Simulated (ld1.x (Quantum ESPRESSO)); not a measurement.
# PW91 ultrasoft dataset for Md, scalar-relativistic all-electron reference.

Input for ld1.x (Quantum ESPRESSO) 7.5:

```
&input
   title='Md', zed=101., rel=1, dft='PW91', iswitch=3,
   config='[Rn] 5f13 6d0 7s2 7p0',
   nld=4, rlderiv=3.55, eminld=-7.0, emaxld=5.0, deld=0.02
 /
 &inputp
   pseudotype=3, tm=.true., lloc=-1, rcloc=1.05,
   nlcc=.true., new_core_ps=.true., rcore=0.70,
   which_augfun='PSQ', rmatch_augfun=0.60,
   file_pseudopw='Md.UPF', file_wfcaegen='ae.wfc', file_wfcncgen='nc.wfc', file_beta='beta', file_chi='chi', file_wfcusgen='us.wfc'
 /
8
6S  1  0   2.00   0.00  1.55  1.90  0.0
7S  2  0   2.00   0.00  1.55  1.90  0.0
6P  2  1   6.00   0.00  2.10  2.60  0.0
7P  3  1   0.00   0.00  2.10  2.60  0.0
6D  3  2   0.00   0.00  2.50  3.25  0.0
6D  3  2   0.00   1.10  2.50  3.25  0.0
5F  4  3  13.00   0.00  0.80  0.95  0.0
5F  4  3   0.00   0.70  0.80  0.95  0.0
 &test
   configts(1)='5f13 6s2 6p6 6d0 7s2 7p0'
 /
```

Command:

```bash
ld1.x < Md.in > Md.out
```

The program printed (shortened: banner, matrices, multipoles, cross overlaps and the repeated all-electron block are left out):

```
Program LD1 v.7.5
     --------------------------- All-electron run ----------------------------

     Md
     scalar relativistic calculation

     atomic number is101.00
     dft =PW91   lsd =0 sic =0 latt =0  beta=0.20 tr2=1.0E-14
     Exchange-correlation= PW91
                           (   1   4   2   2   0   0   0)
     mesh =1299 r(mesh) = 100.47204 a.u. xmin = -7.00 dx = 0.01250
     1 Ry =  13.60569312 eV, c = 137.03599908

     n l     nl                  e(Ry)          e(Ha)          e(eV)
     1 0     1S 1( 2.00)    -10782.4224     -5391.2112   -146702.3304
     2 0     2S 1( 2.00)     -2091.9469     -1045.9734    -28462.3869
     2 1     2P 1( 6.00)     -1668.1861      -834.0931    -22696.8283
     3 0     3S 1( 2.00)      -543.1910      -271.5955     -7390.4899
     3 1     3P 1( 6.00)      -428.1962      -214.0981     -5825.9059
     4 0     4S 1( 2.00)      -145.4628       -72.7314     -1979.1221
     4 1     4P 1( 6.00)      -108.1205       -54.0602     -1471.0537
     3 2     3D 1(10.00)      -343.6832      -171.8416     -4676.0482
     5 0     5S 1( 2.00)       -33.4749       -16.7374      -455.4486
     5 1     5P 1( 6.00)       -21.4799       -10.7400      -292.2493
     4 2     4D 1(10.00)       -75.9161       -37.9580     -1032.8906
     6 0     6S 1( 2.00)        -4.5626        -2.2813       -62.0776
     5 2     5D 1(10.00)       -10.4038        -5.2019      -141.5510
     4 3     4F 1(14.00)       -43.5552       -21.7776      -592.5990
     6 1     6P 1( 6.00)        -1.8606        -0.9303       -25.3150
     5 3     5F 1(13.00)        -0.3992        -0.1996        -5.4312
     6 2     6D 1( 0.00)        -0.0307        -0.0154        -0.4180
     7 0     7S 1( 2.00)        -0.3037        -0.1519        -4.1321
     7 1     7P 1( 0.00)        -0.0625        -0.0312        -0.8499

     final scf error:  5.4E-15 reached in  43 iterations

     Etot =  -71313.198389 Ry,  -35656.599194 Ha, -970265.492897 eV

     Ekin =   88193.677020 Ry,   44096.838510 Ha, 1199936.104918 eV
     Encl = -184554.747967 Ry,  -92277.373983 Ha,-2510995.265229 eV
     Eh   =   26176.055508 Ry,   13088.027754 Ha,  356143.378410 eV
     Exc  =   -1128.182949 Ry,    -564.091475 Ha,  -15349.710996 eV

     normalization and overlap integrals

     s(1S/1S) =  1.000000  <r> =   0.0118  <r2> =    0.0002  r(max) =   0.0067
     s(2S/2S) =  1.000000  <r> =   0.0494  <r2> =    0.0029  r(max) =   0.0412
     s(2P/2P) =  1.000000  <r> =   0.0475  <r2> =    0.0028  r(max) =   0.0368
     s(3S/3S) =  1.000000  <r> =   0.1278  <r2> =    0.0188  r(max) =   0.1176
     s(3P/3P) =  1.000000  <r> =   0.1346  <r2> =    0.0211  r(max) =   0.1237
     s(4S/4S) =  1.000000  <r> =   0.2743  <r2> =    0.0849  r(max) =   0.2618
     s(4P/4P) =  1.000000  <r> =   0.3003  <r2> =    0.1023  r(max) =   0.2858
     s(3D/3D) =  1.000000  <r> =   0.1231  <r2> =    0.0177  r(max) =   0.1013
     s(5S/5S) =  1.000000  <r> =   0.5551  <r2> =    0.3444  r(max) =   0.5339
     s(5P/5P) =  1.000000  <r> =   0.6320  <r2> =    0.4483  r(max) =   0.5974
     s(4D/4D) =  1.000000  <r> =   0.3102  <r2> =    0.1106  r(max) =   0.2893
     s(6S/6S) =  1.000000  <r> =   1.2265  <r2> =    1.6837  r(max) =   1.1161
     s(5D/5D) =  1.000000  <r> =   0.7293  <r2> =    0.6041  r(max) =   0.6686
     s(4F/4F) =  1.000000  <r> =   0.2995  <r2> =    0.1041  r(max) =   0.2460
     s(6P/6P) =  1.000000  <r> =   1.5879  <r2> =    2.8574  r(max) =   1.3804
     s(5F/5F) =  1.000000  <r> =   1.0904  <r2> =    1.4966  r(max) =   0.8064
     s(6D/6D) =  1.000000  <r> =   4.4762  <r2> =   26.6987  r(max) =   2.4532
     s(7S/7S) =  1.000000  <r> =   3.7959  <r2> =   16.4955  r(max) =   3.1499
     s(7P/7P) =  1.000000  <r> =   6.4117  <r2> =   47.5945  r(max) =   5.0651

     ------------------------ End of All-electron run ------------------------

     --------------------- Generating US pseudopotential ---------------------

      Generating local potential from pseudized AE potential:
      Matching radius rcloc =   1.0500

      Local pseudo, rcloc= 1.062 Estimated cut-off energy=    22.44 Ry

      Computing core charge for nlcc:

       r > 0.70 : true rho core
      Core charge pseudized with two Bessel functions
      Integrated core pseudo-charge :  29.32
      Wfc-us  6S rcutus= 1.887  Estimated cut-off energy=    15.46 Ry
      Wfc-us  7S rcutus= 1.887  Estimated cut-off energy=    30.54 Ry
      Wfc-us  6P rcutus= 2.611  Estimated cut-off energy=    12.63 Ry
      Wfc-us  7P rcutus= 2.611  Estimated cut-off energy=    23.37 Ry
      Wfc-us  6D rcutus= 3.270  Estimated cut-off energy=    10.49 Ry
      Wfc-us  6D rcutus= 3.270  Estimated cut-off energy=    18.93 Ry
      Wfc-us  5F rcutus= 0.961  Estimated cut-off energy=   167.78 Ry
      Wfc-us  5F rcutus= 0.961  Estimated cut-off energy=   170.63 Ry

     Q pseudized with Bessel functions
     Expected ecutrho=    4330.2906 due to l1=  0   l2=  2

     ------------------- End of pseudopotential generation -------------------

     Computing logarithmic derivative in   3.54717
     Computing logarithmic derivative in   3.54717
     Computing the partial wave expansion
     R is outside the sphere for l=    0 j= 0.00
     R is outside the sphere for l=    0 j= 0.00
     R is outside the sphere for l=    1 j= 0.00
     R is outside the sphere for l=    1 j= 0.00
     R is outside the sphere for l=    2 j= 0.00
     R is outside the sphere for l=    2 j= 0.00
     R is outside the sphere for l=    3 j= 0.00
     R is outside the sphere for l=    3 j= 0.00

     ---------------------- Testing the pseudopotential ----------------------

     Md
     scalar relativistic calculation

     atomic number is101.00   valence charge is 23.00
     dft =PW91   lsd =0 sic =0 latt =0  beta=0.20 tr2=1.0E-14
     mesh =1299 r(mesh) = 100.47204 xmin = -7.00 dx = 0.01250

     n l     nl             e AE (Ry)        e PS (Ry)    De AE-PS (Ry)
     4 3     5F   1(13.00)       -0.39918       -0.39902       -0.00016
     1 0     6S   1( 2.00)       -4.56262       -4.56255       -0.00007
     2 1     6P   1( 6.00)       -1.86062       -1.86058       -0.00004
     3 2     6D   1( 0.00)       -0.03073       -0.03072       -0.00001
     2 0     7S   1( 2.00)       -0.30370       -0.30369       -0.00002
     3 1     7P   1( 0.00)       -0.06247       -0.06246       -0.00001

     eps = 9.6E-15  iter = 11

     Etot =  -71313.198389 Ry,  -35656.599194 Ha, -970265.492897 eV
     Etotps =  -473.270111 Ry,    -236.635055 Ha,   -6439.167894 eV

     Ekin =     257.326332 Ry,     128.663166 Ha,    3501.103105 eV
     Encl =    -965.406043 Ry,    -482.703022 Ha,  -13135.018361 eV
     Ehrt =     348.136505 Ry,     174.068253 Ha,    4736.638454 eV
     Ecxc =    -153.969559 Ry,     -76.984779 Ha,   -2094.862567 eV
     (Ecc =    -105.206653 Ry,     -52.603327 Ha,   -1431.409440 eV)
     Epseu=      40.642654 Ry,      20.321327 Ha,     552.971475 eV

     ---------------------- End of pseudopotential test ----------------------
```

The ghost test of this file was not conclusive. Its overlap operator is not positive definite in a basis up to 400 Ry (lowest eigenvalue s -0.21, p -0.61, d -0.56), so the file is unfit for use: the generalised eigenproblem breaks down once the basis is large enough, and its test numbers describe a broken file.

Generation and configuration tests took about 2.3 s on one core of a shared server CPU.
